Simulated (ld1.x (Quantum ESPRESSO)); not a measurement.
## Reading a pseudo-wave (mendelevium (Md))

Columns: radius, all-electron u(r) and pseudo u(r) of the 6s shell (level -62.31 eV) of mendelevium in the configuration [Xe] 4f14 5d10 5f13 6s2 6p6 6d0 7s2 7p0; LDA (PZ), scalar-relativistic, PAW scheme, ld1.x (Quantum ESPRESSO) 7.5.

```
r (bohr)  all-electron   pseudo
   0.228       -0.4123  -0.5169
   0.455        0.6097  -0.9369
   0.682       -0.1546  -1.1943
   0.910       -0.9185  -1.2651
   1.138       -1.0945  -1.1708
   1.365       -0.9553  -0.9708
   1.592       -0.7305  -0.7353
   1.820       -0.5201  -0.5207
   2.047       -0.3560  -0.3560
   2.275       -0.2369  -0.2369
   2.502       -0.1553  -0.1553
   2.730       -0.1004  -0.1004
   2.958       -0.0643  -0.0643
   3.185       -0.0410  -0.0410
   3.412       -0.0260  -0.0260
   3.640       -0.0164  -0.0164
   3.868       -0.0103  -0.0103
   4.095       -0.0065  -0.0065
   4.322       -0.0041  -0.0041
   4.550       -0.0025  -0.0025
   4.778       -0.0016  -0.0016
   5.005       -0.0010  -0.0010
   5.232       -0.0006  -0.0006
   5.460       -0.0004  -0.0004
   5.688       -0.0002  -0.0002
   5.915       -0.0001  -0.0001
```

**Question.** How many radial nodes do the two functions have?

**Answer.** The all-electron 6s function has n − l − 1 = 5 (the table is too coarse to show those close to the nucleus); the pseudo-wave has 0, since the states of the same l below it are removed with the core.

**Question.** At about which radius was the pseudo-wave matched?

**Answer.** 2.00 bohr, where the columns begin to agree (steps of 0.23 bohr).

**Question.** Is the pseudo-wave norm-conserving?

**Answer.** No, it belongs to a PAW set: the norm inside the radius is not constrained, and the difference is carried by the augmentation charge.

Run time: the run behind this took 2.5 s of wall time on one thread (processor not recorded).
